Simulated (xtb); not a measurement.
Br₃Ge, charge +1, singlet, at a GFN2-xTB geometry (a state made from the parent by changing its charge); GFN0-xTB (xtb).

Input for xtb:
```
$ xtb mol.xyz --gfn 0 --chrg 1 --etemp 1000 --json

# file mol.xyz
4

Br     2.15381486    -0.76656861     0.03488864
Ge     0.00000000     0.00000000     0.00000000
Br    -1.74104207    -1.48206826    -0.00304627
Br    -0.41277279     2.24863687    -0.03184237
```

The log (banner, timings and long lists left out):

```
   ID    Z sym.   atoms
    1   35 Br     1, 3, 4
    2   32 Ge     2

           -------------------------------------------------
          |                Calculation Setup                |
           -------------------------------------------------

           -------------------------------------------------
          |                 G F N 0 - x T B                 |
           -------------------------------------------------

          ...................................................
          :                      SETUP                      :
          :.................................................:
          :  # basis functions                  40          :
          :  # atomic orbitals                  36          :
          :  # shells                           12          :
          :  # electrons                        24          :
          :  electronic temp.         1000.0000000     K    :
          :  accuracy                    1.0000000          :
          :  -> integral cutoff          0.2500000E+02      :
          :  -> integral neglect         0.1000000E-07      :
          ...................................................

         :::::::::::::::::::::::::::::::::::::::::::::::::::::
         ::                     SUMMARY                     ::
         :::::::::::::::::::::::::::::::::::::::::::::::::::::
         :: total energy             -11.264573212053 Eh    ::
         :: gradient norm              0.014660196857 Eh/a0 ::
         :: HOMO-LUMO gap              3.890048014889 eV    ::
         ::.................................................::
         :: H0 energy                -12.623563598850 Eh    ::
         :: repulsion energy           0.015026194609 Eh    ::
         :: electrostat energy         1.345312106091 Eh    ::
         :: -> Gsolv                   0.000000000000 Eh    ::
         ::    -> Gsasa                0.000000000000 Eh    ::
         ::    -> Gshift               0.000000000000 Eh    ::
         :: dispersion energy         -0.001347913903 Eh    ::
         :: short-range corr.          0.000000000000 Eh    ::
         :: add. restraining           0.000000000000 Eh    ::
         :: total charge               1.000000000000 e     ::
         :::::::::::::::::::::::::::::::::::::::::::::::::::::

           -------------------------------------------------
          |                Property Printout                |
           -------------------------------------------------

    * Orbital Energies and Occupations

         #    Occupation            Energy/Eh            Energy/eV
      -------------------------------------------------------------
         1        2.0000           -0.7348543             -19.9964
         2        2.0000           -0.7309738             -19.8908
         3        2.0000           -0.7309738             -19.8908
         4        2.0000           -0.5798394             -15.7782
         5        2.0000           -0.4642111             -12.6318
         6        2.0000           -0.4642111             -12.6318
         7        2.0000           -0.4466216             -12.1532
         8        2.0000           -0.4341839             -11.8147
         9        2.0000           -0.4341839             -11.8147
        10        2.0000           -0.4323480             -11.7648
        11        2.0000           -0.4323480             -11.7648
        12        2.0000           -0.4270328             -11.6202 (HOMO)
        13                         -0.2840762              -7.7301 (LUMO)
        14                         -0.2746042              -7.4724
        15                         -0.1494958              -4.0680
        16                         -0.1494958              -4.0680
        17                         -0.0444739              -1.2102
        18                         -0.0444739              -1.2102
        19                         -0.0425159              -1.1569
        20                         -0.0399169              -1.0862
        21                         -0.0399169              -1.0862
        22                         -0.0374829              -1.0200
        23                         -0.0373133              -1.0153
       ...                                ...                  ...
        36                          1.5423249              41.9688
      -------------------------------------------------------------
                  HL-Gap            0.1429566 Eh            3.8900 eV
             Fermi-level            0.0000000 Eh            0.0000 eV

     #   Z          covCN         q      C6AA      α(0)
     1  35 Br       0.843     0.044   179.328    21.605
     2  32 Ge       2.525     0.869   215.367    28.587
     3  35 Br       0.843     0.044   179.328    21.605
     4  35 Br       0.843     0.044   179.328    21.605

 Mol. C6AA /au·bohr⁶  :       2991.333008
 Mol. C8AA /au·bohr⁸  :     210560.343429
 Mol. α(0) /au        :         93.401688

Wiberg/Mayer (AO) data.
largest (>0.10) Wiberg bond orders for each atom

 ---------------------------------------------------------------------------
     #   Z sym  total        # sym  WBO       # sym  WBO       # sym  WBO
 ---------------------------------------------------------------------------
     1  35 Br   1.575 --     2 Ge   1.260     4 Br   0.157     3 Br   0.157
     2  32 Ge   3.780 --     4 Br   1.260     3 Br   1.260     1 Br   1.260
     3  35 Br   1.575 --     2 Ge   1.260     4 Br   0.157     1 Br   0.157
     4  35 Br   1.575 --     2 Ge   1.260     3 Br   0.157     1 Br   0.157
 ---------------------------------------------------------------------------

Topologies differ in total number of bonds
Writing topology from bond orders to xtbtopo.mol

 dipole moment from electron density (au)
     X       Y       Z
  -0.0000   0.0000  -0.0000  total (Debye):    0.000

           -------------------------------------------------
          | TOTAL ENERGY              -11.264573212053 Eh   |
          | GRADIENT NORM               0.014660196857 Eh/α |
          | HOMO-LUMO GAP               3.890048014889 eV   |
           -------------------------------------------------

normal termination of xtb
```
